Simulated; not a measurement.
Consider the isomerisation: `O[SiH2]C#C[SiH2]O` → `O=CC1([SiH3])O[SiH2]1`.

Gas-phase electronic energies from the program, PBE0-D4/def2-TZVP geometries. CCSD(T)/CBS is the MP2 limit (def2-TZVPP, def2-QZVPP) plus CCSD(T) − MP2 in def2-TZVPP, frozen cores. Functionals use def2-TZVPP. Each species was taken in one conformer, which may not be the lowest.

Question: Is it downhill or uphill in electronic energy at CCSD(T)/CBS, and by how much? (Best estimate.)

Answer: The calculation gave: Uphill: ΔE = +263.7 kJ/mol.

Question: What do these levels give: PBE0-D4, ωB97X-V, ωB97M-V, HF/def2-TZVPP, MP2/def2-TZVPP, SCS-MP2/def2-TZVPP? (Estimate.)

Answer: The calculation gave: PBE0-D4 215.2, ωB97X-V 224.0, ωB97M-V 240.8, HF/def2-TZVPP 295.5, MP2/def2-TZVPP 271.0, SCS-MP2/def2-TZVPP 271.3 kJ/mol.

Largest T1 diagnostic among the species: 0.016.

The D4 term adds −10.1 kJ/mol with B3LYP and −5.2 kJ/mol with PBE0; it sums over pairs of atoms, weighted by their polarisabilities, and B3LYP, whose exchange is more repulsive, gets the larger term. In def2-TZVPP, CCSD(T) changes the Hartree–Fock value by −40.4 kJ/mol (the triples alone add −8.4 kJ/mol) and MP2 changes it by −24.5 kJ/mol. From PBE to PBE0 (25 % exact exchange), in def2-TZVPP and without D4, ΔE moves by +17.9 kJ/mol.

B3LYP here is the variant with VWN-RPA as its local correlation; programs differ in this.

Wall-clock times of runs on species here (12 atoms): PBE0-D4/def2-TZVPP single point (2 runs), 4.8 to 5.5 s each; wB97X-V/def2-TZVPP single point (2 runs), 13 to 14 s each; PBE0-D4/def2-TZVP relaxation (2 runs), 76 s to 1.8 min each; CCSD(T)/def2-TZVPP single point (2 runs), 7 to 7.3 min each. They ran on 4 threads of Arm Neoverse V1 (where recorded). Some hosts were shared, so the times are rough. The program was a development build.
